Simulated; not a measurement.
Species: Ce2+. Configuration: [Kr] 4d10 4f2 5s1.75 5p6 5d0.25 (fractional occupations, a model configuration).

Calculated with a radial shooting solver on a logarithmic mesh with Libxc functionals: scalar-relativistic Kohn-Sham, LDA (Slater exchange, Perdew-Wang correlation), spin-unpolarised, spherical densities, finite nucleus; Fermi nuclear charge, rms radius 4.8771 fm.

Energy parts (eV):
| part | energy |
|---|---|
| total | -240889.90 |
| kinetic | 255230.22 |
| electron-nucleus | -583248.86 |
| Hartree | 92641.18 |
| exchange-correlation | -5512.44 |

Orbitals (lengths in bohr, moments of r in powers of bohr; r(max) is where P^2 peaks):
| orbital | occ. | eigenvalue (eV) | <1/r> | r(max) | <r^4> |
|---|---|---|---|---|---|
| 1s | 2 | -40232.91 | 63.28 | 0.01576 | 1.780e-06 |
| 2s | 2 | -6448.946 | 14.59 | 0.08915 | 0.0002937 |
| 2p | 6 | -5779.937 | 13.82 | 0.07169 | 0.0002147 |
| 3s | 2 | -1392.656 | 5.293 | 0.2549 | 0.01197 |
| 3p | 6 | -1179.792 | 5.015 | 0.2494 | 0.01249 |
| 3d | 10 | -876.5124 | 4.760 | 0.2050 | 0.01035 |
| 4s | 2 | -286.7166 | 2.208 | 0.5935 | 0.3096 |
| 4p | 6 | -217.3363 | 2.035 | 0.6198 | 0.4085 |
| 4d | 10 | -117.4976 | 1.768 | 0.6540 | 0.6984 |
| 4f | 2 | -14.0344 | 1.143 | 0.7268 | 11.07 |
| 5s | 1.75 | -50.9371 | 0.8617 | 1.383 | 10.36 |
| 5p | 6 | -33.9827 | 0.7320 | 1.565 | 19.77 |
| 5d | 0.25 | -13.9122 | 0.4851 | 2.176 | 106.9 |
| 5f | 0 | -4.0812 | 0.1843 | 5.998 | 4732 |
| 6s | 0 | -13.2645 | 0.3442 | 3.388 | 338.8 |
| 6p | 0 | -9.5471 | 0.2847 | 4.087 | 735.2 |
| 6d | 0 | -5.2346 | 0.1922 | 6.292 | 3920 |

The highest occupied level is 5d at -13.912 eV. The electron density at the nucleus is 3.96e+05 e/bohr^3 (large components only). The density falls to 0.001 e/bohr^3 at r = 3.75 bohr.

The run behind this needed 0.13 s of wall time on one thread (processor not recorded).
